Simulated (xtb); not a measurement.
methanethiol (CH₄S), singlet, at a GFN2-xTB geometry; GFN2-xTB (xtb 6.7.1).

A correct input:

The xtb input:
```
$ xtb mol.xyz --gfn 2 --chrg 0 --uhf 0 --json

# file mol.xyz
6

C     -0.05927499     1.15601846     0.01107955
S     -0.04290118    -0.66526221    -0.00699584
H      1.28189339    -0.79710439     0.00234827
H     -1.10311348     1.45230554     0.00564055
H      0.42444570     1.51749985     0.91319673
H      0.43884321     1.53538357    -0.87572948
```

It converges to -7.41182 Eh.

Edit:
```diff
 6
-
```

Problem. What does the program do after this edit?

Solution. The XYZ file lacks its comment line. The program stops before any SCF cycle: `-1- Error: Atom number missmatch in xyz file`.

Edit:
```diff
-C     -0.05927499     1.15601846     0.01107955
-S     -0.04290118    -0.66526221    -0.00699584
-H      1.28189339    -0.79710439     0.00234827
-H     -1.10311348     1.45230554     0.00564055
-H      0.42444570     1.51749985     0.91319673
-H      0.43884321     1.53538357    -0.87572948
+C    -0.11201350    2.18455828    0.02093732
+S    -0.08107148   -1.25716338   -0.01322022
+H     2.42242743   -1.50630899    0.00443759
+H    -2.08458236    2.74445972    0.01065909
+H     0.80208613    2.86765911    1.72569172
+H     0.82929348    2.90145444   -1.65488888
```

Problem. What does the program do after this edit?

Solution. Coordinates in bohr were typed where the program reads ångström. The run ends without an error, but with the wrong result: -6.78967 Eh against -7.41182 Eh for the correct input (390.4 kcal/mol). Signs: gap 0.07 eV in place of 4.57 eV; gradient norm 0.115 Eh/bohr in place of 0.000 Eh/bohr.

Edit:
```diff
-$ xtb mol.xyz --gfn 2 --chrg 0 --uhf 0 --json
+$ xtb mol.xyz --gfn 2 --json
+# file .CHRG
+1
+
```

Problem. What happens when this is run?

Solution. A .CHRG file left from another job sets the charge, as no --chrg was typed. The run ends without an error, but with the wrong result: -6.89967 Eh against -7.41182 Eh for the correct input (321.4 kcal/mol). Signs: gap 5.57 eV in place of 4.57 eV; gradient norm 0.034 Eh/bohr in place of 0.000 Eh/bohr.

Edit:
```diff
-$ xtb mol.xyz --gfn 2 --chrg 0 --uhf 0 --json
+$ xtb mol.xyz --gfn 2 --chrg 0 --uhf 0 --optimise --json
```

Problem. Predict the outcome of the edited job.

Solution. An option is misspelt. The program ignores the option; the run is otherwise unchanged.
